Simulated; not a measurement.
The gadolinium ion Gd3+, configuration [Xe] 4f7. Calculated with a radial shooting solver on a logarithmic mesh with Libxc functionals: scalar-relativistic Kohn-Sham, BLYP, spin-polarised, spherical densities, finite nucleus; open shells are filled with parallel spins first (spin-orbit coupling, left out, can overturn this in heavy ions); Fermi nuclear charge, rms radius 5.1569 fm.

Unscreened Slater integrals over Kohn-Sham orbitals (cm^-1). They are taken over the spin-up orbitals. Empty in this configuration: 5d.

integral,value
"F0(4f,4f)",242660
"F2(4f,4f)",114420
"F4(4f,4f)",71596
"F6(4f,4f)",51452
"F0(4f,5p)",155480
"F2(4f,5p)",54437
"G2(4f,5p)",28534
"G4(4f,5p)",22069
"F0(4f,5s)",173690
"G3(4f,5s)",33203
"F0(4f,4d)",271370
"F2(4f,4d)",129440
"F4(4f,4d)",82474
"G1(4f,4d)",152240
"G3(4f,4d)",95489
"G5(4f,4d)",67482
"F0(4f,5d)",116300
"F2(4f,5d)",30304
"F4(4f,5d)",15035
"G1(4f,5d)",14635
"G3(4f,5d)",11824
"G5(4f,5d)",9001.6
"F0(5p,5p)",130010
"F2(5p,5p)",70194
"F0(5p,5s)",138710
"G1(5p,5s)",92947
"F0(5p,4d)",162670
"F2(5p,4d)",45777
"G1(5p,4d)",12714
"G3(5p,4d)",12423
"F0(5p,5d)",105410
"F2(5p,5d)",51273
"G1(5p,5d)",60103
"G3(5p,5d)",37173
"F0(5s,5s)",149980
"F0(5s,4d)",183640
"G2(5s,4d)",19482
"F0(5s,5d)",109370
"G2(5s,5d)",38100
"F0(4d,4d)",310790
"F2(4d,4d)",157980
"F4(4d,4d)",105700
"F0(4d,5d)",119430
"F2(4d,5d)",23020
"F4(4d,5d)",9503.3
"G0(4d,5d)",4922.2
"G2(4d,5d)",5879.6
"G4(4d,5d)",4845.1
"F0(5d,5d)",91751
"F2(5d,5d)",48252
"F4(5d,5d)",32004

Derived for the open shells (J is the average intra-shell exchange parameter used in DFT+U). 4f: F4/F2 = 0.626, F6/F2 = 0.450, J = (286 F2 + 195 F4 + 250 F6)/6435 = 9254 cm^-1.

Time and hardware: the run behind this took 0.22 s on one thread (processor not recorded).
